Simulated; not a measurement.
P3+, 12 electrons, occupied as [Ne] 3s2. Calculated with a radial shooting solver on a logarithmic mesh with Libxc functionals: Dirac Kohn-Sham, SOGGA, spin-unpolarised, spherical densities, finite nucleus; Fermi nuclear charge, rms radius 3.1889 fm.

Normalised radial functions P(r) = r R(r) (large component), r in bohr:

r	2s1/2	2p3/2
0.006744	0.1893	0.0047
0.008505	0.2320	0.0073
0.01081	0.2841	0.0116
0.01363	0.3423	0.0181
0.01733	0.4098	0.0284
0.02186	0.4800	0.0437
0.02757	0.5505	0.0666
0.03505	0.6161	0.1019
0.0442	0.6610	0.1517
0.05574	0.6719	0.2221
0.07085	0.6272	0.3226
0.08936	0.5085	0.4513
0.1127	0.2989	0.6127
0.1433	-0.0179	0.8090
0.1807	-0.4020	1.0119
0.2297	-0.8276	1.2067
0.2896	-1.1871	1.3413
0.3653	-1.4078	1.3826
0.4643	-1.4241	1.2990
0.5856	-1.2323	1.0992
0.7385	-0.9041	0.8208
0.9388	-0.5385	0.5178
1.184	-0.2608	0.2758
1.493	-0.0972	0.1179
1.898	-0.0248	0.0364
2.394	-0.0043	0.0081
3.043	-0.0004	0.0011
3.838	0.0000	0.0001
4.84	0.0000	0.0000

2s1/2: eigenvalue -211.79 eV, 1 radial node at r = 0.142 bohr, <r> = 0.519 bohr, 90 % of the charge inside 0.815 bohr. 2p3/2: eigenvalue -162.34 eV, 0 radial nodes, <r> = 0.484 bohr, 90 % of the charge inside 0.809 bohr.

Run time: the run behind this took 5.4 s on one thread (processor not recorded).
